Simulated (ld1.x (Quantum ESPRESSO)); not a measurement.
# Scattering properties, PAW potential for uranium

```json
{
  "Element": "U",
  "Generator": "ld1.x (Quantum ESPRESSO) 7.5",
  "Type": "PAW",
  "Functional": "LDA (PZ)",
  "Relativity": "scalar-relativistic",
  "Frozen core": "[Xe] 4f14 5d10",
  "Valence charge": "14",
  "Reference configuration": "5f4 6s2 6p6 6d0 7s2 7p0",
  "Partial waves": "6s (bound): rcut 2.80, rcutus 3.00 bohr; 7s (bound): rcut 2.80, rcutus 3.00 bohr; 6p (bound): rcut 3.20, rcutus 3.70 bohr; 7p (bound, empty): rcut 3.20, rcutus 3.70 bohr; 6d (bound, empty): rcut 3.00, rcutus 3.75 bohr; 6d channel at 1.55 Ry: rcut 3.00, rcutus 3.75 bohr; 5f (bound): rcut 1.75, rcutus 2.00 bohr; 5f channel at 0.4 Ry: rcut 1.75, rcutus 2.00 bohr",
  "Local potential": "all-electron potential smoothed inside 1.85 bohr (lloc = -1)",
  "Core correction": "Bessel-smoothed model core, default radius (core density twice the valence density)",
  "Augmentation charge": "PSQ, inside the norm-conserving radii"
}
```

The phase is arctan(r·u′/u) with u = r·R(r), unwrapped; energies in Ry, scanned from -5 to 5 Ry. A pole is an energy at which the radial function vanishes at the test radius. The pseudo phase is shifted by a multiple of π to meet the all-electron one at the reference energy, and phase errors are pseudo minus all-electron; the curves can meet again beyond the range given. Levels narrower than the energy grid can be missing from the lists of poles.

```csv
channel,radius (bohr),reference energy (Ry),"poles, all-electron","poles, pseudo",unbroken range about the reference energy with phases within 0.05 rad,phase error 1 Ry above the reference energy (rad)
s,4.04,-0.29,"-3.35, 0.55, 4.52","-3.35, 0.66",below 1.1,+0.028
p,4.04,-0.08,"-1.55, 1.52","-1.54, 0.73",-0.4 to 0.1,-0.242
d,4.04,-0.13,"0.22, 3.13","0.22, 2.84, 4.87",below 3.0,-0.004
f,4.04,-0.07,"-0.03, 2.09","-0.03, 2.09",the whole range,-0.001
```

The ghost test of this file was not conclusive. Its overlap operator is not positive definite in a basis up to 400 Ry (lowest eigenvalue s -0.01, p -0.63), so the file is unfit for use: the generalised eigenproblem breaks down once the basis is large enough, and its test numbers describe a broken file.

Phases in the s channel:

| E (Ry) | all-electron | pseudo |
| --- | --- | --- |
| -5.00 | 1.454 | 1.456 |
| -4.74 | 1.450 | 1.453 |
| -4.48 | 1.446 | 1.449 |
| -4.22 | 1.441 | 1.444 |
| -3.96 | 1.436 | 1.439 |
| -3.70 | 1.430 | 1.433 |
| -3.44 | 1.418 | 1.421 |
| -3.18 | -1.719 | -1.716 |
| -2.92 | -1.730 | -1.726 |
| -2.66 | -1.740 | -1.736 |
| -2.40 | -1.752 | -1.748 |
| -2.14 | -1.767 | -1.762 |
| -1.88 | -1.786 | -1.781 |
| -1.62 | -1.812 | -1.806 |
| -1.36 | -1.849 | -1.842 |
| -1.10 | -1.909 | -1.901 |
| -0.84 | -2.024 | -2.015 |
| -0.58 | -2.334 | -2.324 |
| -0.32 | -3.487 | -3.486 |
| -0.06 | -4.351 | -4.344 |
| 0.20 | -4.584 | -4.570 |
| 0.46 | -4.687 | -4.666 |
| 0.72 | -4.752 | -4.723 |
| 0.98 | -4.805 | -4.764 |
| 1.24 | -4.860 | -4.799 |
| 1.50 | -4.930 | -4.832 |
| 1.76 | -5.043 | -4.868 |
| 2.02 | -5.296 | -4.910 |
| 2.28 | -6.136 | -4.967 |
| 2.54 | -7.198 | -5.052 |
| 2.80 | -7.526 | -5.201 |
| 3.06 | -7.654 | -5.523 |
| 3.32 | -7.722 | -6.273 |
| 3.58 | -7.766 | -7.053 |
| 3.84 | -7.797 | -7.392 |
| 4.10 | -7.822 | -7.546 |
| 4.36 | -7.843 | -7.631 |
| 4.62 | -7.861 | -7.684 |
| 4.88 | -7.879 | -7.721 |

The run behind this took 5.4 s on one thread (processor not recorded).
